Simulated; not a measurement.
Species: Md I. Configuration: [Rn] 5f13 7s2 (the NIST ground configuration).

Calculated with a radial shooting solver on a logarithmic mesh with Libxc functionals: scalar-relativistic Kohn-Sham, LDA (Slater exchange, VWN5 correlation), spin-unpolarised, spherical densities, finite nucleus; Fermi nuclear charge, rms radius 5.89 fm (estimated from 0.836 A^(1/3) + 0.57 fm); hard spherical wall at 20 bohr.

Energy parts (hartree):
| part | energy |
|---|---|
| total | -35591.4617 |
| kinetic | 43712.5454 |
| electron-nucleus | -91843.3244 |
| Hartree | 13083.4632 |
| exchange-correlation | -544.1459 |

Orbitals (lengths in bohr, moments of r in powers of bohr; r(max) is where P^2 peaks):
orbital  occ.  eigenvalue (hartree)      <r^2>    r(max)
1s          2             -5369.251  0.0001990  0.006783
2s          2             -1041.853   0.002934   0.04157
2p          6             -833.9311   0.002775   0.03660
3s          2             -270.5785    0.01885    0.1185
3p          6             -214.0634    0.02107    0.1237
3d         10             -171.8555    0.01770    0.1016
4s          2             -72.42013    0.08532    0.2628
4p          6             -54.02994     0.1025    0.2856
4d         10             -37.95843     0.1107    0.2880
4f         14             -21.79626     0.1041    0.2456
5s          2             -16.68045     0.3452    0.5328
5p          6             -10.73956     0.4481    0.5979
5d         10              -5.20307     0.6042    0.6659
5f         13              -0.20572      1.499    0.8047
6s          2              -2.27880      1.689     1.117
6p          6              -0.93860      2.859     1.373
6d          0              -0.02031      22.02     2.436
6f          0               0.05144      171.8     13.37
7s          2              -0.15753      16.13     3.118
7p          0              -0.03189      43.43     4.971

The highest occupied level is 7s at -4.287 eV. The electron density at the nucleus is 1.489e+07 e/bohr^3 (large components only).

Cost: the calculation behind this took 0.21 s of wall time on one thread (processor not recorded).
